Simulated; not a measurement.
Species: the thorium ion Th3+. Configuration: [Rn] 5f1 (the NIST ground configuration). All-electron calculation, scalar-relativistic Kohn-Sham, r2SCAN, spin-unpolarised, spherical densities, finite nucleus; meta-GGA in the generalised Kohn-Sham scheme; Fermi nuclear charge, rms radius 5.7848 fm. Program: a radial shooting solver on a logarithmic mesh with Libxc functionals.

Local quantities along the radius. ELF = 1/(1 + alpha^2) is the electron localisation function; alpha = (tau - tau_W)/tau_unif compares the Pauli kinetic energy density with that of the uniform gas; 4 pi r^2 rho is in e/bohr. tau is taken from the large components.

| r (bohr) | ELF | alpha | 4 pi r^2 rho |
|---|---|---|---|
| 0.001423 | 0.999 | 0.02526 | 31.03 |
| 0.00167 | 0.999 | 0.02776 | 37.77 |
| 0.001959 | 0.999 | 0.03095 | 45.61 |
| 0.002281 | 0.999 | 0.03484 | 54.10 |
| 0.002677 | 0.998 | 0.04018 | 64.05 |
| 0.003116 | 0.998 | 0.04690 | 74.33 |
| 0.003657 | 0.997 | 0.05650 | 85.71 |
| 0.004257 | 0.995 | 0.06914 | 96.60 |
| 0.004996 | 0.992 | 0.08807 | 107.5 |
| 0.005862 | 0.987 | 0.1160 | 117.0 |
| 0.006825 | 0.976 | 0.1558 | 124.0 |
| 0.008009 | 0.954 | 0.2205 | 128.3 |
| 0.009324 | 0.909 | 0.3167 | 129.1 |
| 0.01094 | 0.816 | 0.4750 | 126.5 |
| 0.01274 | 0.672 | 0.6992 | 121.9 |
| 0.01495 | 0.496 | 1.008 | 116.6 |
| 0.01754 | 0.371 | 1.303 | 113.7 |
| 0.02042 | 0.335 | 1.409 | 115.8 |
| 0.02396 | 0.388 | 1.256 | 125.0 |
| 0.0279 | 0.508 | 0.9846 | 139.7 |
| 0.03274 | 0.646 | 0.7399 | 157.7 |
| 0.03811 | 0.728 | 0.6117 | 171.3 |
| 0.04473 | 0.739 | 0.5946 | 175.6 |
| 0.05249 | 0.661 | 0.7156 | 167.5 |
| 0.0611 | 0.508 | 0.9832 | 152.7 |
| 0.0717 | 0.369 | 1.309 | 140.2 |
| 0.08348 | 0.367 | 1.314 | 140.4 |
| 0.09796 | 0.507 | 0.9866 | 153.6 |
| 0.114 | 0.657 | 0.7228 | 166.6 |
| 0.1338 | 0.707 | 0.6432 | 164.4 |
| 0.157 | 0.604 | 0.8100 | 141.1 |
| 0.1828 | 0.388 | 1.256 | 113.7 |
| 0.2146 | 0.303 | 1.518 | 100.7 |
| 0.2498 | 0.460 | 1.083 | 108.2 |
| 0.2931 | 0.666 | 0.7084 | 119.4 |
| 0.3412 | 0.718 | 0.6272 | 113.4 |
| 0.4004 | 0.624 | 0.7764 | 87.76 |
| 0.4699 | 0.409 | 1.202 | 59.26 |
| 0.5471 | 0.312 | 1.485 | 43.25 |
| 0.642 | 0.462 | 1.079 | 37.58 |
| 0.7474 | 0.637 | 0.7545 | 34.25 |
| 0.877 | 0.631 | 0.7648 | 27.53 |
| 1.021 | 0.486 | 1.028 | 19.80 |
| 1.198 | 0.359 | 1.337 | 13.68 |
| 1.406 | 0.417 | 1.183 | 10.35 |
| 1.637 | 0.592 | 0.8305 | 8.287 |
| 1.921 | 0.705 | 0.6474 | 6.008 |
| 2.236 | 0.684 | 0.6795 | 3.737 |
| 2.624 | 0.517 | 0.9664 | 1.807 |
| 3.055 | 0.243 | 1.765 | 0.7093 |
| 3.585 | 0.048 | 4.444 | 0.2001 |
| 4.207 | 0.004 | 15.13 | 0.04191 |
| 4.898 | 0.000 | 62.34 | 0.007262 |
| 5.748 | 0.000 | 316.5 | 0.0009016 |
| 6.691 | 0.000 | 1455 | 0.0001027 |

On this mesh the ELF has minima near r = 0.020, 0.083, 0.21, 0.55, 1.2 bohr, which separate the shells, and maxima near 0.045 (0.74), 0.13 (0.71), 0.34 (0.72), 0.75 (0.64), 1.9 (0.70).

Timing: the run behind this needed 0.14 s of wall time on one thread of Arm Neoverse V2. The host was shared, so the time is rough.
